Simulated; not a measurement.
Species: CH₃BO, charge -1, multiplicity 2. 
Geometry from a B3LYP-D3(BJ)/def2-TZVP optimisation:
```
B
H 1 1.2252
H 1 1.2252 2 108.63
H 1 1.2307 2 111.60 3 -123.46
C 1 1.6183 2 107.15 3 115.44
O 5 1.1980 1 133.89 2 121.79
```
Charge -1, spin multiplicity 2.

Basis-set convergence of Hartree-Fock and MP2 correlation energies (hartree) with the program. Correlated levels leave the core frozen unless marked. UHF or UKS for open shells. Spin-orbit coupling is left out. Non-relativistic. This anion needs diffuse functions, which these sets lack.

```json
[
 {"basis": "cc-pVDZ", "functions": "-", "E(HF)": "-139.13078", "E(corr, MP2)": "-0.40298"},
 {"basis": "cc-pVTZ", "functions": "132", "E(HF)": "(withheld)", "E(corr, MP2)": "(withheld)"}
]
```

Question: Fill in the missing entries.

Answer: 
- cc-pVTZ, E(HF): -139.17609
- cc-pVTZ, E(corr, MP2): -0.50366
